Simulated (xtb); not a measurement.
Input for xtb:
```
$ xtb mol.xyz --gfn 2 --uhf 1 --opt vtight --json

# file mol.xyz
3

B     -0.00940219     0.43805059     0.00141968
F      1.17757718    -0.25986705    -0.04425834
F     -1.07770699    -0.24046968    -0.04551188
```

Task: Predict the total energy at the end of the optimisation from GFN2-xTB run with xtb.

Result: -10.6949 Eh

Task: Give the dipole moment at the level GFN2-xTB.

Result: 1.04 D
